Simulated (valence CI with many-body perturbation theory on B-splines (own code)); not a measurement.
# E1 transitions of Fr6+

Calculated by configuration interaction combined with many-body perturbation theory (CI+MBPT): three valence electrons over a frozen Dirac-Fock core [Xe] 4f14 5d10, radial functions for each j: 11 s, 11 p, 9 d, 7 f, 5 g, 2 h, 1 i, with the one-electron correlation potential Σ1, the two-electron term Σ2, the three-electron term Σ3, Breit, model QED; selected CI, second order for the rest, scaled by the run's own slope (own B-spline code, finite nucleus).

Against measured spectra of neutral and singly charged lanthanides and actinides this method errs by a few hundred cm⁻¹ within a configuration and by up to about 5,000 between configurations. No measured levels were compared; by estimate levels hold to about 250 cm⁻¹ or 0.2 % of their energy and the worst to 1 %, as in measured heavy ions of charge 2 to 7; those with d or f electrons hold less well. Core correlation moves these levels by up to 15000 cm⁻¹, and in measured spectra 5 to 20 % of such shifts remained as error; rates that hang on mixing are uncertain with them. The list stops below the first excitations out of the core.

Lines 51 to 100 of 113 in falling wavelength, among levels below 41.178 eV, chosen from the strongest by gf and those to the six lowest levels. Wavelengths and rates use the calculated energies, so an error of 500 cm⁻¹ moves a line at 984.3 Å by 0.49 % and its rate by three times that or more. Electric multipoles are in the length gauge, E1 and E2 with the static RPA response of the core. Weak lines are less certain than strong ones. Lines between different terms over intervals too small for the method are left out, as are lines whose strength nearly cancels. The highest levels of a list are the least certain.

Levels are named by their leading jj configuration (3d3/2^4 stands for four electrons in 3d with j = 3/2), which in mixed levels can hold well under half, so a name can repeat and another be missing. Letters in brackets count levels of one name in rising energy.

| λ vac (Å) | Upper | Lower | A (s⁻¹) | S (a.u.) with core polarisation | S without |
| --- | --- | --- | --- | --- | --- |
| 984.3 | (6s 6p1/2 6p3/2) J=3/2 [a] | (6s^2 6p3/2) J=3/2 | 4.92e+07 | 9.26e-02 | 1.45e-01 |
| 982.1 | (5f5/2 6s 6p1/2) J=5/2 [a] | (5f5/2 6s^2) J=5/2 | 6.86e+07 | 1.92e-01 | 2.89e-01 |
| 960.9 | (5f7/2 6s 6p1/2) J=7/2 [a] | (5f7/2 6s^2) J=7/2 | 1.80e+05 | 6.29e-04 | 1.10e-03 |
| 950.9 | (6s^2 7p3/2) J=3/2 | (6s^2 6d3/2) J=3/2 | 3.29e+08 | 5.59e-01 | 5.66e-01 |
| 942.2 | (5f7/2 6s 6p1/2) J=7/2 [a] | (5f5/2 6s^2) J=5/2 | 6.09e+07 | 2.01e-01 | 3.15e-01 |
| 935.0 | (6s 6p1/2 6d3/2) J=5/2 | (6s^2 6d3/2) J=3/2 | 2.47e+08 | 5.99e-01 | 9.76e-01 |
| 919.4 | (5f5/2 6s 6p1/2) J=7/2 | (5f7/2 6s^2) J=7/2 | 1.90e+08 | 5.83e-01 | 8.65e-01 |
| 902.3 | (5f5/2 6s 6p1/2) J=7/2 | (5f5/2 6s^2) J=5/2 | 2.01e+08 | 5.82e-01 | 8.86e-01 |
| 901.0 | (6s 6p1/2 6d3/2) J=3/2 | (6s 6p3/2^2) J=5/2 | 9.31e+05 | 1.34e-03 | 5.65e-04 |
| 898.5 | (5f7/2 6s 6p1/2) J=5/2 | (5f7/2 6s^2) J=7/2 | 1.85e+08 | 3.97e-01 | 5.69e-01 |
| 892.7 | (5f7/2 6s 6p1/2) J=9/2 | (5f7/2 6s^2) J=7/2 | 2.33e+08 | 8.19e-01 | 1.28e+00 |
| 887.2 | (6s 6p1/2 6p3/2) J=5/2 | (6s^2 6p3/2) J=3/2 | 3.07e+08 | 6.35e-01 | 1.02e+00 |
| 882.2 | (5f7/2 6s 6p1/2) J=5/2 | (5f5/2 6s^2) J=5/2 | 2.68e+08 | 5.45e-01 | 8.04e-01 |
| 874.7 | (5f5/2 6s 6p1/2) J=3/2 | (5f5/2 6s^2) J=5/2 | 4.20e+08 | 5.54e-01 | 7.93e-01 |
| 870.8 | (6s^2 7p3/2) J=3/2 | (6s 6p3/2^2) J=5/2 | 9.48e+08 | 1.24e+00 | 1.18e+00 |
| 868.6 | (6p1/2^2 6p3/2) J=3/2 | (6s 6p1/2 6p3/2) J=1/2 | 2.57e+08 | 3.32e-01 | 5.72e-01 |
| 857.5 | (6s 6p1/2 6d3/2) J=5/2 | (6s 6p3/2^2) J=5/2 | 9.63e+06 | 1.80e-02 | 3.30e-02 |
| 853.8 | (6s 6p1/2^2) J=1/2 | (6s^2 6p1/2) J=1/2 | 6.82e+08 | 4.19e-01 | 6.38e-01 |
| 823.6 | (5f5/2 6s 6p1/2) J=5/2 [b] | (5f7/2 6s^2) J=7/2 | 2.34e+08 | 3.88e-01 | 6.00e-01 |
| 821.8 | (5f7/2 6s 6p1/2) J=7/2 [b] | (5f7/2 6s^2) J=7/2 | 5.00e+08 | 1.09e+00 | 1.65e+00 |
| 820.8 | (6s^2 7p1/2) J=1/2 | (6s 6p1/2 6p3/2) J=1/2 | 1.95e+05 | 1.06e-04 | 7.22e-05 |
| 815.6 | (6p1/2^2 6p3/2) J=3/2 | (6s 6p1/2 6p3/2) J=3/2 [b] | 4.11e+08 | 4.40e-01 | 7.07e-01 |
| 809.9 | (5f5/2 6s 6p1/2) J=5/2 [b] | (5f5/2 6s^2) J=5/2 | 2.30e+08 | 3.62e-01 | 5.45e-01 |
| 808.1 | (5f7/2 6s 6p1/2) J=7/2 [b] | (5f5/2 6s^2) J=5/2 | 1.96e+08 | 4.07e-01 | 6.08e-01 |
| 783.7 | (6s 6p1/2 6p3/2) J=3/2 [b] | (6s^2 6p3/2) J=3/2 | 5.16e+08 | 4.91e-01 | 7.18e-01 |
| 773.3 | (6s^2 7p1/2) J=1/2 | (6s 6p1/2 6p3/2) J=3/2 [b] | 5.85e+08 | 2.67e-01 | 2.67e-01 |
| 740.3 | (6s 6p1/2 6p3/2) J=1/2 | (6s^2 6p3/2) J=3/2 | 8.66e+08 | 3.47e-01 | 5.28e-01 |
| 732.3 | (6s 6p1/2 6d3/2) J=3/2 | (6s 6p1/2 6p3/2) J=1/2 | 1.35e+07 | 1.05e-02 | 1.20e-02 |
| 727.3 | (6p1/2^2 6p3/2) J=3/2 | (6s 6p1/2 6p3/2) J=5/2 | 2.38e+09 | 1.81e+00 | 2.79e+00 |
| 712.3 | (6s^2 7p3/2) J=3/2 | (6s 6p1/2 6p3/2) J=1/2 | 5.54e+07 | 3.95e-02 | 4.93e-02 |
| 694.3 | (6s 6p1/2 6d3/2) J=3/2 | (6s 6p1/2 6p3/2) J=3/2 [b] | 5.43e+08 | 3.59e-01 | 4.86e-01 |
| 676.3 | (6s^2 7p3/2) J=3/2 | (6s 6p1/2 6p3/2) J=3/2 [b] | 4.65e+07 | 2.84e-02 | 2.42e-02 |
| 672.9 | (6p1/2^2 6p3/2) J=3/2 | (6s 6p1/2 6p3/2) J=3/2 [a] | 8.69e+08 | 5.22e-01 | 7.77e-01 |
| 668.2 | (6s 6p1/2 6d3/2) J=5/2 | (6s 6p1/2 6p3/2) J=3/2 [b] | 1.34e+07 | 1.18e-02 | 1.50e-02 |
| 643.9 | (6s^2 7p1/2) J=1/2 | (6s 6p1/2 6p3/2) J=3/2 [a] | 3.86e+07 | 1.02e-02 | 9.83e-03 |
| 641.4 | (6s 6p1/2 6p3/2) J=3/2 [a] | (6s^2 6p1/2) J=1/2 | 2.34e+07 | 1.22e-02 | 1.84e-02 |
| 629.2 | (6s 6p1/2 6d3/2) J=3/2 | (6s 6p1/2 6p3/2) J=5/2 | 5.85e+08 | 2.88e-01 | 4.05e-01 |
| 622.5 | (6s 6p3/2^2) J=5/2 | (6s^2 6p3/2) J=3/2 | 4.18e+07 | 2.98e-02 | 1.27e-02 |
| 614.4 | (6s^2 7p3/2) J=3/2 | (6s 6p1/2 6p3/2) J=5/2 | 6.58e+08 | 3.01e-01 | 3.23e-01 |
| 607.7 | (6s 6p1/2 6d3/2) J=5/2 | (6s 6p1/2 6p3/2) J=5/2 | 5.56e+08 | 3.70e-01 | 4.40e-01 |
| 588.1 | (6s 6p1/2 6d3/2) J=3/2 | (6s 6p1/2 6p3/2) J=3/2 [a] | 1.17e+08 | 4.70e-02 | 5.04e-02 |
| 587.2 | (6s^2 6d3/2) J=3/2 | (6s^2 6p3/2) J=3/2 | 1.54e+07 | 6.17e-03 | 8.21e-04 |
| 575.1 | (6s^2 7p3/2) J=3/2 | (6s 6p1/2 6p3/2) J=3/2 [a] | 5.73e+07 | 2.15e-02 | 2.97e-02 |
| 569.3 | (6s 6p1/2 6d3/2) J=5/2 | (6s 6p1/2 6p3/2) J=3/2 [a] | 2.03e+08 | 1.11e-01 | 1.38e-01 |
| 549.7 | (6s 6p1/2 6p3/2) J=3/2 [b] | (6s^2 6p1/2) J=1/2 | 4.47e+09 | 1.46e+00 | 2.18e+00 |
| 545.1 | (6s^2 6d5/2) J=5/2 | (6s^2 6p3/2) J=3/2 | 1.92e+10 | 9.21e+00 | 1.21e+01 |
| 533.6 | (6p1/2^2 6p3/2) J=3/2 | (6s 6p1/2^2) J=1/2 | 2.84e+09 | 8.53e-01 | 1.25e+00 |
| 528.0 | (6s 6p1/2 6p3/2) J=1/2 | (6s^2 6p1/2) J=1/2 | 1.58e+10 | 2.29e+00 | 3.33e+00 |
| 522.4 | (6s 6p3/2^2) J=1/2 | (6s^2 6p3/2) J=3/2 | 6.47e+09 | 9.11e-01 | 1.44e+00 |
| 515.8 | (6s 6p3/2^2) J=3/2 | (6s^2 6p3/2) J=3/2 | 2.26e+10 | 6.12e+00 | 8.78e+00 |

Cost: the run behind this took 2.2 min on one thread of Intel Xeon at 2.3 GHz. The host was shared, so the time is rough.
